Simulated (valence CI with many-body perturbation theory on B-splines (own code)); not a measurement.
**No70+: electric-dipole lines**

Level of theory: valence CI with perturbative core correlation (CI+MBPT): four valence electrons over a frozen Dirac-Fock core [Ar] 3d10, radial functions for each j: 11 s, 11 p, 9 d, 7 f, 5 g, 2 h, 1 i, with the one-electron correlation potential Σ1, the two-electron term Σ2, the three-electron term Σ3, Breit, model QED; selected CI, second order for the rest (own B-spline code, finite nucleus).

No measured spectrum was set against this ion. As an estimate, large intervals hold to a few tenths of a per cent, small ones and those within an open d or f shell to about a per cent.

Lines 1 to 50 of 244 in falling wavelength, among levels below 13891 × 10³ cm⁻¹, chosen from the strongest by gf and those to the six lowest levels. Wavelengths and rates use the calculated energies. Electric multipoles are in the length gauge, E1 and E2 with the static RPA response of the core. Weak lines are less certain than strong ones. Lines between different terms over intervals too small for the method are left out, as are lines whose strength nearly cancels. The highest levels of a list are the least certain.

Levels are named by their leading jj configuration (3d3/2^4 stands for four electrons in 3d with j = 3/2), which in mixed levels can hold well under half, so a name can repeat and another be missing. Letters in brackets count levels of one name in rising energy.

| λ vac (nm) | Upper | Lower | A (s⁻¹) | S (a.u.) with core polarisation | S without |
| --- | --- | --- | --- | --- | --- |
| 8.501 | (4s 4p1/2 4p3/2 4d3/2) J=3 [a] | (4s^2 4p3/2 4d3/2) J=2 | 1.14e+10 | 2.42e-02 | 2.55e-02 |
| 8.038 | (4s 4p1/2 4p3/2 4d5/2) J=4 [a] | (4s^2 4p3/2 4d5/2) J=4 | 8.24e+09 | 1.90e-02 | 2.00e-02 |
| 7.911 | (4s 4p1/2^2 4d3/2) J=2 | (4s^2 4p1/2 4d3/2) J=1 | 2.64e+10 | 3.22e-02 | 3.38e-02 |
| 7.885 | (4s 4p1/2 4p3/2 4d3/2) J=4 | (4s^2 4p3/2 4d3/2) J=3 | 2.94e+10 | 6.40e-02 | 6.73e-02 |
| 7.550 | (4s 4p1/2 4p3/2 4d5/2) J=4 [b] | (4s^2 4p3/2 4d5/2) J=3 | 1.27e+10 | 2.43e-02 | 2.56e-02 |
| 7.267 | (4s 4p1/2 4p3/2 4d3/2) J=2 [b] | (4s^2 4p3/2 4d3/2) J=2 | 3.05e+10 | 2.89e-02 | 3.03e-02 |
| 7.263 | (4s 4p1/2 4p3/2 4d5/2) J=5 | (4s^2 4p3/2 4d5/2) J=4 | 4.09e+10 | 8.51e-02 | 8.95e-02 |
| 7.254 | (4s 4p1/2 4p3/2 4d5/2) J=3 [a] | (4s^2 4p3/2 4d5/2) J=2 | 1.46e+10 | 1.93e-02 | 2.03e-02 |
| 7.179 | (4s 4p1/2^2 4p3/2) J=2 | (4s^2 4p1/2 4p3/2) J=2 | 3.49e+10 | 3.19e-02 | 3.35e-02 |
| 7.147 | (4s 4p1/2 4p3/2 4d3/2) J=1 [b] | (4s^2 4p3/2 4d3/2) J=0 | 3.03e+10 | 1.64e-02 | 1.72e-02 |
| 7.128 | (4s 4p1/2 4p3/2 4d5/2) J=4 [c] | (4s^2 4p3/2 4d5/2) J=3 | 2.98e+10 | 4.79e-02 | 5.04e-02 |
| 7.126 | (4s 4p1/2 4p3/2^2) J=3 | (4s^2 4p3/2^2) J=2 | 4.01e+10 | 5.01e-02 | 5.27e-02 |
| 7.118 | (4s 4p1/2^2 4f5/2) J=3 | (4s^2 4p1/2 4f5/2) J=2 | 5.22e+10 | 6.51e-02 | 6.83e-02 |
| 7.087 | (4s 4p1/2^2 4d5/2) J=3 | (4s^2 4p1/2 4d5/2) J=3 | 3.57e+10 | 4.39e-02 | 4.61e-02 |
| 7.067 | (4s 4p1/2 4p3/2 4d3/2) J=3 [b] | (4s^2 4p3/2 4d3/2) J=2 | 1.87e+10 | 2.28e-02 | 2.40e-02 |
| 7.066 | (4s 4p1/2 4p3/2 4d3/2) J=2 [c] | (4s^2 4p3/2 4d3/2) J=1 | 2.36e+10 | 2.06e-02 | 2.16e-02 |
| 7.009 | (4s 4p1/2 4p3/2 4d3/2) J=1 [c] | (4s^2 4p3/2 4d3/2) J=1 | 4.96e+10 | 2.53e-02 | 2.66e-02 |
| 7.009 | (4s 4p1/2^2 4d5/2) J=3 | (4s^2 4p1/2 4d5/2) J=2 | 4.92e+10 | 5.86e-02 | 6.15e-02 |
| 6.980 | (4s 4p1/2 4p3/2 4d5/2) J=3 [b] | (4s^2 4p3/2 4d5/2) J=2 | 3.10e+10 | 3.65e-02 | 3.84e-02 |
| 6.979 | (4p1/2^2 4p3/2^2) J=2 | (4s 4p1/2 4p3/2^2) J=2 [b] | 3.44e+10 | 2.88e-02 | 3.03e-02 |
| 6.960 | (4s 4p1/2^2 4f7/2) J=4 | (4s^2 4p1/2 4f7/2) J=4 | 4.05e+10 | 6.06e-02 | 6.37e-02 |
| 6.955 | (4s 4p1/2 4p3/2 4d3/2) J=3 [c] | (4s^2 4p3/2 4d3/2) J=3 | 5.31e+10 | 6.17e-02 | 6.48e-02 |
| 6.938 | (4s 4p1/2^2 4f7/2) J=4 | (4s^2 4p1/2 4f7/2) J=3 | 7.01e+10 | 1.04e-01 | 1.09e-01 |
| 6.923 | (4s 4p1/2^2 4p3/2) J=2 | (4s^2 4p1/2 4p3/2) J=1 | 3.89e+10 | 3.18e-02 | 3.35e-02 |
| 6.915 | (4s 4p1/2 4p3/2 4d5/2) J=1 [a] | (4s^2 4p3/2 4d5/2) J=2 | 3.21e+10 | 1.57e-02 | 1.65e-02 |
| 6.906 | (4s 4p1/2 4p3/2 4d5/2) J=1 [c] | (4s^2 4p3/2 4d5/2) J=1 | 4.69e+10 | 2.29e-02 | 2.41e-02 |
| 6.846 | (4s 4p1/2^2 4d3/2) J=1 | (4s^2 4p1/2 4d3/2) J=2 | 7.90e+10 | 3.76e-02 | 3.94e-02 |
| 6.845 | (4s 4p1/2 4p3/2^2) J=1 [a] | (4s^2 4p3/2^2) J=0 | 3.34e+10 | 1.59e-02 | 1.67e-02 |
| 6.827 | (4s 4p1/2 4p3/2 4d5/2) J=2 [c] | (4s^2 4p3/2 4d5/2) J=1 | 5.10e+10 | 4.01e-02 | 4.21e-02 |
| 6.792 | (4s 4p1/2^2 4f5/2) J=2 | (4s^2 4p1/2 4f5/2) J=3 | 7.68e+10 | 5.94e-02 | 6.23e-02 |
| 6.754 | (4s 4p1/2 4p3/2 4d5/2) J=2 [b] | (4s^2 4p3/2 4d5/2) J=2 | 4.18e+10 | 3.18e-02 | 3.34e-02 |
| 6.730 | (4s 4p1/2^2 4f7/2) J=3 | (4s^2 4p1/2 4f7/2) J=4 | 8.05e+10 | 8.48e-02 | 8.90e-02 |
| 6.710 | (4s 4p1/2^2 4f7/2) J=3 | (4s^2 4p1/2 4f7/2) J=3 | 2.47e+10 | 2.58e-02 | 2.71e-02 |
| 6.710 | (4s 4p1/2^2 4f5/2) J=3 | (4s^2 4p1/2 4f5/2) J=3 | 4.87e+10 | 5.09e-02 | 5.34e-02 |
| 6.606 | (4s 4p1/2^2 4d3/2) J=2 | (4s^2 4p1/2 4d3/2) J=2 | 5.76e+10 | 4.10e-02 | 4.30e-02 |
| 6.602 | (4s 4p1/2^2 4d5/2) J=2 | (4s^2 4p1/2 4d5/2) J=3 | 8.65e+10 | 6.14e-02 | 6.45e-02 |
| 6.559 | (4s 4p1/2 4p3/2 4d5/2) J=3 [d] | (4s^2 4p3/2 4d5/2) J=3 | 5.07e+10 | 4.94e-02 | 5.19e-02 |
| 6.534 | (4s 4p1/2^2 4d5/2) J=2 | (4s^2 4p1/2 4d5/2) J=2 | 2.38e+10 | 1.64e-02 | 1.72e-02 |
| 6.498 | (4s 4p1/2 4p3/2 4d5/2) J=4 [b] | (4s^2 4p3/2 4d5/2) J=4 | 2.95e+10 | 3.60e-02 | 3.78e-02 |
| 6.464 | (4s 4p1/2 4p3/2 4d5/2) J=2 [d] | (4s^2 4p3/2 4d5/2) J=3 | 6.75e+10 | 4.50e-02 | 4.73e-02 |
| 6.457 | (4p1/2^2 4p3/2^2) J=0 | (4s 4p1/2 4p3/2^2) J=1 [a] | 1.16e+11 | 1.54e-02 | 1.62e-02 |
| 6.364 | (4s 4p1/2^2 4p3/2) J=1 | (4s^2 4p1/2 4p3/2) J=2 | 1.07e+11 | 4.08e-02 | 4.29e-02 |
| 6.337 | (4s 4p1/2 4p3/2^2) J=1 [a] | (4s^2 4p3/2^2) J=2 | 4.13e+10 | 1.56e-02 | 1.63e-02 |
| 6.300 | (4s 4p1/2 4p3/2^2) J=2 [b] | (4s^2 4p3/2^2) J=2 | 6.27e+10 | 3.87e-02 | 4.07e-02 |
| 6.273 | (4s 4p1/2 4p3/2 4d5/2) J=3 [c] | (4s^2 4p3/2 4d5/2) J=4 | 6.74e+10 | 5.75e-02 | 6.03e-02 |
| 6.214 | (4s 4p1/2 4p3/2^2) J=1 [b] | (4s^2 4p3/2^2) J=2 | 4.31e+10 | 1.53e-02 | 1.61e-02 |
| 6.186 | (4p1/2^2 4p3/2^2) J=2 | (4s 4p1/2 4p3/2^2) J=3 | 1.25e+11 | 7.33e-02 | 7.70e-02 |
| 6.183 | (4s 4p1/2 4p3/2 4d5/2) J=4 [c] | (4s^2 4p3/2 4d5/2) J=4 | 2.93e+10 | 3.08e-02 | 3.23e-02 |
| 6.174 | (4s 4p1/2 4p3/2 4d3/2) J=1 [d] | (4s^2 4p3/2 4d3/2) J=2 | 4.94e+10 | 1.72e-02 | 1.81e-02 |
| 6.161 | (4s 4p1/2^2 4p3/2) J=1 | (4s^2 4p1/2 4p3/2) J=1 | 3.19e+10 | 1.11e-02 | 1.16e-02 |

Timing: the run behind this took 3 min on one thread of Intel Xeon 6975P-C (Granite Rapids). The host was shared with other jobs, which can slow a run.
